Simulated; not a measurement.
Consider the redistribution: `[SiH3]C[SiH]1CO1` + `[SiH3]C[SiH2]Cl` → `Cl[SiH2][SiH]1CO1` + `[SiH3]CC[SiH3]`.

Program: an electronic-structure code. Geometries: PBE0-D4/def2-TZVP. ΔE: electronic, gas phase. CCSD(T)/CBS adds triple-zeta CCSD(T) − MP2 to the extrapolated MP2 energy (def2 sets, frozen cores). Functionals use def2-TZVPP. One conformer a species, not always the lowest.

`[SiH3]C[SiH]1CO1`:

Z-matrix (Å, degrees):
```
Si
C 1 1.878
H 1 1.486 2 109.8
H 1 1.488 2 110.1 3 119.5
H 1 1.486 2 110.7 3 -120.5
Si 2 1.850 1 113.6 3 -68.0
H 2 1.094 1 109.0 3 53.2
H 2 1.095 1 108.8 3 170.5
O 6 1.660 2 119.0 1 144.2
C 6 1.804 2 123.4 1 84.6
H 6 1.481 2 112.6 1 -75.0
H 10 1.089 6 121.9 2 2.9
H 10 1.088 6 122.6 2 -158.9
```

`[SiH3]C[SiH2]Cl`:

Z-matrix (Å, degrees):
```
Si
C 1 1.877
H 1 1.486 2 110.5
H 1 1.487 2 110.2 3 120.2
H 1 1.487 2 110.2 3 -120.2
Si 2 1.856 1 114.4 3 -179.9
H 2 1.095 1 108.8 3 -58.2
H 2 1.095 1 108.8 3 58.4
Cl 6 2.062 2 110.3 1 -179.8
H 6 1.483 2 111.0 1 -61.0
H 6 1.483 2 111.0 1 61.5
```

`Cl[SiH2][SiH]1CO1`:

Cartesian coordinates in Å:
```
Cl 2.714 0.154 1.671
Si 1.600 0.761 0.044
Si -0.623 0.203 0.470
C -1.455 -1.096 -0.480
O -1.654 0.306 -0.844
H 1.799 2.222 -0.126
H 2.089 0.047 -1.160
H -1.171 0.648 1.774
H -0.939 -1.673 -1.245
H -2.359 -1.572 -0.102
```

`[SiH3]CC[SiH3]`:

Z-matrix (Å, degrees):
```
Si
C 1 1.878
H 1 1.489 2 109.9
H 1 1.489 2 111.4 3 120.5
H 1 1.489 2 109.9 3 -118.9
C 2 1.534 1 112.8 3 59.6
H 2 1.096 1 108.4 3 -63.1
H 2 1.096 1 108.4 3 -177.6
Si 6 1.878 2 112.8 1 -179.6
H 6 1.096 2 110.5 1 58.8
H 6 1.096 2 110.6 1 -58.0
H 9 1.489 6 109.9 2 59.4
H 9 1.489 6 109.9 2 -59.6
H 9 1.489 6 111.4 2 179.9
```

CCSD(T)/CBS gives +0.91 eV.

(1) Another level gave +0.74 eV. Which?
A. r2SCAN-D4/def2-TZVPP
B. HF/def2-TZVPP
C. PBE0-D4/def2-TZVPP
D. PBE-D4/def2-TZVPP

Largest T1 diagnostic among the species: 0.014.

## Answers

(1) D. PBE-D4 0.74, HF/def2-TZVPP 0.94, r2SCAN-D4 0.90, PBE0-D4 0.82 eV.

From PBE to PBE0 (25 % exact exchange), in def2-TZVPP and without D4, ΔE moves by +0.08 eV.

CCSD(T)/CBS has its own doubt, a few kJ/mol and more with outer-core shells, so smaller differences from it don't rank the levels.

Wall times of runs on species here (10 to 14 atoms): PBE-D4/def2-TZVPP single point (4 runs), 2.5 to 4.1 s each; PBE0-D4/def2-TZVPP single point (4 runs), 2.9 to 5.5 s each; r2SCAN-D4/def2-TZVPP single point (4 runs), 4.3 to 8 s each; PBE0-D4/def2-TZVP relaxation (4 runs), 17 to 47 s each; CCSD(T)/def2-TZVPP single point (4 runs), 2 to 4.2 min each; PBE0-D4/def2-TZVP vibrational analysis, 3.5 min. They ran on 4 threads of various AMD EPYC and Arm Neoverse processors (where recorded). Some hosts were shared, so the times are rough. The program was a development build.
